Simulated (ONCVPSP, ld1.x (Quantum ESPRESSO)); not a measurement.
**Hardness and transferability of assorted potentials**

Generated with ld1.x 7.5 (TM, RRKJ, ultrasoft, PAW), atompaw 4.2 or ONCVPSP 4.0.1. The cutoff is in Ry: for ld1.x and atompaw files where the sum of valence levels is converged to 10 mRy in a Bessel basis, for ONCV files where the hardest occupied wave has 1 mHa per electron of residual kinetic energy. The error is the largest all-electron minus pseudo excitation energy over each file’s own four to seven test configurations (ionisations up to +4, promotions, holes and added fractions of an electron), all of which were solved. The labels leave out finer settings (local radius, basis sizes, second energies), which also bear on the numbers. Spin-polarised tests are not counted. The rows are a selection from randomly drawn settings: files with unsolved tests, undetermined cutoffs or missed reference levels are left out.

A true bound ghost makes a file unfit for plane-wave use even where its test errors are small: the radial tests pick states by their node count and pass the ghost by.

| element | potential | cutoff (Ry) | largest error (meV) | bound ghosts |
| --- | --- | --- | --- | --- |
| C | ONCV, LDA (Perdew-Zunger), scalar-relativistic, rc 1.15/1.75/1.80 (spd), local smoothed, core correction no, reference 2s2 2p2, qcut 5.2/7.8/5.4, projectors 2/3/2 | 63 | +473 | none |
| Mn | TM, PBE, scalar-relativistic, rc 1.15/1.20/1.50 (spd), local smoothed, core correction yes, reference 3s2 3p6 3d5 4s0 4p0 | 110 | +187 | none |
| Br | ONCV, PBE, scalar-relativistic, rc 1.50/1.50/0.75/1.20 (spdf), local smoothed, core correction yes, reference 3d10 4s2 4p5, qcut 4/4.6/22.8/9.5, projectors 2/3/2/2 | 388 | -2.0 | none |
| Gd | ONCV, PBE, scalar-relativistic, rc 2.15/1.95/2.75/0.80 (spdf), local smoothed, core correction yes, reference 4f7 5s2 5p6 5d1, qcut 6.8/7.6/6.7/22.9, projectors 2/2/2/2 | 405 | -9.6 | s, p |
| Cf | ONCV, Wu-Cohen, scalar-relativistic, rc 2.20/2.75/2.25/0.95 (spdf), local smoothed, core correction no, reference 5f10 6s2 6p6 7s1.5 7p0.5, qcut 6.3/5.2/4.1/10, projectors 2/2/2/2 | 553 | +65 | s, p, d, f |

Question: Fill in the row for Bi: RRKJ, LDA (PZ), scalar-relativistic, rc 1.95/1.90 (sp), local smoothed, core correction no, reference 6s2 6p3.

Answer: cutoff 35 Ry, largest error +455 meV, bound ghosts: d.

Question: Fill in the row for Sb: ONCV, LDA (Perdew-Wang 92), scalar-relativistic, rc 1.45/1.15/1.45 (spd), local smoothed, core correction no, reference 4s2 4p6 4d10 5s2 5p2, qcut 6.3/14.7/8.5, projectors 3/2/1.

Answer: cutoff 145 Ry, largest error -756 meV, bound ghosts: none.

Time and hardware: 7 timed runs behind this needed 2.6 to 9.3 s of wall time each (median 5.2 s), on one thread (processor not recorded).
